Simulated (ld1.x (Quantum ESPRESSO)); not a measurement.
**How hard is this hydrogen PAW potential?**

| Quantity | Value |
| --- | --- |
| Element | hydrogen |
| Generator | ld1.x (Quantum ESPRESSO) 7.5 |
| Type | PAW |
| Functional | PBE |
| Relativity | scalar-relativistic |
| Frozen core | none |
| Valence charge | 1 |
| Reference configuration | 1s1 |
| Partial waves | 1s (bound): rcut 1.25, rcutus 1.50 bohr; 1s channel at -0.05 Ry: rcut 1.25, rcutus 1.50 bohr; 2p channel at 0.25 Ry: rcut 1.10, rcutus 1.25 bohr |
| Local potential | all-electron potential smoothed inside 1.35 bohr (lloc = -2) |
| Core correction | none |
| Augmentation charge | PSQ, inside the norm-conserving radii |

The pseudo-atom Hamiltonian at the reference potential is diagonalised in spherical Bessel functions j_l(qr) that vanish at 20 bohr, with q² up to the cutoff. All-electron valence levels (Ry): 1s -0.4772.

Problem. How do the lowest levels (Ry) of each channel move with the cutoff, and are there ghosts?

Solution.

```
cutoff (Ry)     s #1    p #1    p #2    d #1    d #2    f #1    f #2  Σ f·Δε (mRy)
          8  -0.4582  0.0294  0.1001  0.0773  0.1847  0.1194  0.2591          19.1
         10  -0.4673  0.0294  0.1001  0.0773  0.1847  0.1194  0.2591           9.9
         12  -0.4725  0.0294  0.1000  0.0773  0.1847  0.1194  0.2591           4.7
         18  -0.4767  0.0294  0.1000  0.0773  0.1847  0.1194  0.2591           0.5
         21  -0.4771  0.0294  0.1000  0.0773  0.1847  0.1194  0.2591           0.1
         25  -0.4772  0.0294  0.1000  0.0773  0.1847  0.1194  0.2591           0.0
        400  -0.4772  0.0294  0.1000  0.0773  0.1847  0.1194  0.2591           0.0
```

Result: no extra level below or beside the all-electron valence levels (s, p, d, f tested); 10 mRy is reached at 10 Ry and 1 mRy at 18 Ry.

The calculation behind this took 0.41 s of wall time on one thread (processor not recorded).
